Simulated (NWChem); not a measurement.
```json
[
 {"": "A", "SMILES": "[O](C)[CdH]", "formula": "CH4CdO", "geometry optimised at": "PBE0/def2-SVP"},
 {"": "B", "SMILES": "[NH]=[Cr](=[O])([OH])[Cl]", "formula": "CrNH2O2Cl", "geometry optimised at": "PBE-D3(BJ)/def2-SVP"},
 {"": "C", "SMILES": "C(B(O)F)O", "formula": "CH4BFO2", "geometry optimised at": "PBE0/def2-SVP"},
 {"": "D", "SMILES": "C[O][Cd][F]", "formula": "CH3CdFO", "geometry optimised at": "PBE0/def2-SVP"}
]
```

### Question
Rank by dipole moment, lowest first, as NWChem gives it at TPSS/def2-SVP; def2 core potentials past Kr. Flexible species stand in one conformer each, which need not be the lowest.

### Answer
A (1.06 D), D (1.72 D), C (2.41 D), B (3.17 D)
